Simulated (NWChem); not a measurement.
```
                 SMILES     formula       geometry optimised at
-  --------------------  ----------  --------------------------
A      O=C[Si@](O)(F)Cl  CH2ClFO2Si  B3LYP/6-31G* (spherical d)
B     O=C(O)[Si@H](F)Cl  CH2ClFO2Si  B3LYP/6-31G* (spherical d)
C      O=CO[Si@@H](F)Cl  CH2ClFO2Si  B3LYP/6-31G* (spherical d)
D  [C@H](CCl)([SiH2]F)F  C2H5ClF2Si               PBE0/def2-SVP
```

Q: Rank by dipole moment, lowest first, as NWChem gives it at LDA (Slater exchange, VWN5)/def2-SVP. Flexible species stand in one conformer each, which need not be the lowest.

A: C (1.02 D), A (1.36 D), D (1.75 D), B (2.41 D)
